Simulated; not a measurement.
Results of a calculation; reference values are marked as such.
Bi4+, 79 electrons, occupied as [Xe] 4f14 5d10 5f1 (not the ground configuration). Level of theory: Dirac Kohn-Sham, PBE, spin-unpolarised, spherical densities, point nucleus; open shells fill j = l - 1/2 first (a radial shooting solver on a logarithmic mesh with Libxc functionals).

Radial electron density D(r) = 4 pi r^2 rho(r):

r (bohr)  D(r) (e/bohr)
0.002782          51.50
0.00377           70.85
0.005151          92.60
0.006981          111.4
0.009461          121.8
0.01282           120.2
0.01738           111.0
0.02374           110.0
0.03217           129.7
0.0436            153.9
0.05909           148.6
0.08073           125.2
0.1094            136.2
0.1483            144.5
0.201             100.2
0.2724            87.82
0.3721            98.13
0.5043            59.21
0.6834            30.79
0.9262            24.48
1.265             13.65
1.715             4.446
2.324             1.021
3.15             0.3203
4.269            0.1100
5.832           0.01571
7.904         0.0005956

D(r) has 4 maxima, at r = 0.0106, 0.0488, 0.135, 0.346 bohr, and minima at 0.0209, 0.0868, 0.245 bohr, inside which lie 2.04, 11.06, 30.07 electrons.

Time and hardware: the calculation behind this took 0.28 s of wall time on one thread (processor not recorded).
